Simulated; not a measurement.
One arrangement of a pair

The pair of Li⁺ (SMILES [Li+], atom 1) and C₂H₄O (SMILES CC=O, atoms 2–8), both closed shells, in one local arrangement (a lower one may exist), relaxed at PBE0-D4/def2-TZVP:

Li1  (0.067, 0.342, -3.088)
C2  (-0.353, -0.378, 0.869)
C3  (0.415, 0.363, -0.137)
O4  (0.215, 0.305, -1.341)
H5  (-1.134, -0.996, 0.430)
H6  (-0.778, 0.339, 1.581)
H7  (0.342, -0.988, 1.458)
H8  (1.226, 1.013, 0.227)
(Å)

Basis: def2-TZVPPD, with def2-QZVPPD for the basis limit; cores frozen in the correlated methods. The outer core shell of Li, Na, Mg and K is correlated. B3LYP uses VWN-RPA correlation. Extrapolation: Hartree–Fock as exp(−7.88 √X), correlation as X^−2.97. Interaction energies count from these two fragments, frozen as in the pair, with the counterpoise correction; negative means bound.

What is the interaction energy by CCSD(T) at an estimated basis limit (MP2 extrapolated from triple and quadruple zeta, plus CCSD(T) − MP2 in triple zeta)? (An estimate is asked for; the value comes from the calculation.)

The calculation gives: -174.3 kJ/mol. Hartree–Fock alone gives -195.4 kJ/mol at the basis limit. It counts from the two fragments frozen as in the pair.

The same quantity by other methods in triple zeta, and each one's difference from that estimate:
| method | E_int (kJ/mol) | difference |
| --- | --- | --- |
| PBE-D4 | -179.1 | -4.8 |
| revPBE-D4 | -173.8 | 0.5 |
| BLYP-D4 | -182.6 | -8.2 |
| r2SCAN-D4 | -175.2 | -0.9 |
| B97M-V | -177.3 | -3.0 |
| PBE0-D4 | -183.9 | -9.6 |
| B3LYP-D4 | -187.5 | -13.2 |
| HSE06-D4 | -183.8 | -9.5 |
| wB97X-V | -181.3 | -6.9 |
| wB97M-V | -181.3 | -7.0 |
| B2PLYP | -180.6 | -6.3 |
| HF | -193.1 | -18.7 |
| MP2 | -167.2 | 7.1 |
| CCSD | -173.1 | 1.3 |
| CCSD(T) | -169.5 | 4.9 |
Differences are method less estimate.

Which atoms make the shortest contact between the fragments?

Li1 and O4, 1.75 Å apart.

Energy to bend the free fragments (PBE0-D4 minima) into their shapes in the pair, CCSD(T)/def2-TZVPPD: C₂H₄O 2.0 kJ/mol. This must be added to the interaction energy to get the binding energy from relaxed fragments.

Basis-set superposition shift (counterpoise-corrected less uncorrected): CCSD(T) 1.5; MP2 1.4; HF 0.1; PBE0-D4 0.1; wB97M-V 0.2 kJ/mol.

T1 diagnostic: at most 0.015.

For scale, one of the runs: CCSD(T)/def2-TZVPPD, 204 basis functions (an equivalent command: `dft run in.yaml --threads 2`). Hardware: 2 CPU threads, shared host. Wall time 39 s; peak host memory 2.8 GiB.
